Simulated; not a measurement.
`CC(C)[NH][Hf]([Cl])([Cl])[NH]C(C)C` + HCl → `CC(C)[NH][Hf]([Cl])([Cl])[Cl]` + `CC(C)N`  (ligand exchange at the Hf–N bond)

Computed with an electronic-structure code on PBE0-D4/def2-TZVP structures; ΔE is electronic, products minus reactants. CCSD(T)/CBS is the MP2 limit (def2-TZVPP, def2-QZVPP) plus CCSD(T) − MP2 in def2-TZVPP, frozen cores. This one scheme is used for every species. DFT in def2-TZVPP. B3LYP here is the variant with VWN-RPA as its local correlation; programs differ in this. HSE06 is defined as in plane-wave codes. Elements past krypton have def2 core potentials. For Hf outer-core shells are correlated without core-valence functions, which leaves a few kJ/mol of doubt a bond. Each species was taken in one conformer, which may not be the lowest.

```tsv
level	ΔE (kcal/mol)	difference from CCSD(T)/CBS
revPBE-D4	-21.2	0.5
r2SCAN-D4	-23.1	-1.4
B97M-V	-23.7	-2.0
PBE0-D4	-22.7	-1.0
HSE06-D4	-22.8	-1.1
ωB97X-V	-22.5	-0.8
B2PLYP	-23.8	-2.1
PBE-QIDH	-23.6	-1.9
r2SCAN	-24.3	-2.6
PBE0	-25.1	-3.4
B3LYP	-25.6	-3.9
r2SCANh	-24.6	-2.9
LC-ωPBE	-24.4	-2.7
CCSD/def2-SVP	-19.7	2.0
CCSD(T)/def2-TZVPP	-20.1	1.6
SCS-MP2/def2-QZVPP	-22.1	-0.4
CCSD(T)/CBS	-21.7	0
```

Largest T1 diagnostic among the species: 0.013.

From PBE to PBE0 (25 % exact exchange), in def2-TZVPP and without D4, ΔE moves by −0.9 kcal/mol. The D4 term adds +3.7 kcal/mol with B3LYP and +2.4 kcal/mol with PBE0; it sums over pairs of atoms, weighted by their polarisabilities, and B3LYP, whose exchange is more repulsive, gets the larger term.

CCSD(T)/CBS has its own doubt, a few kJ/mol and more with outer-core shells, so smaller differences from it don't rank the levels.

Wall times of runs on species here (2 to 16 atoms): CCSD(T)/def2-QZVPP single point, 0.95 s on 2 threads; PBE0-D4/def2-TZVP vibrational analysis (3 runs), 1.5 s to 3.8 min each on 2 to 5 threads, plus one NVIDIA H100 GPU for one of the runs. They ran on AMD EPYC 7R13 or Arm Neoverse V2 (where recorded). Some hosts and some GPUs were shared, so the times are rough. The program was a development build.
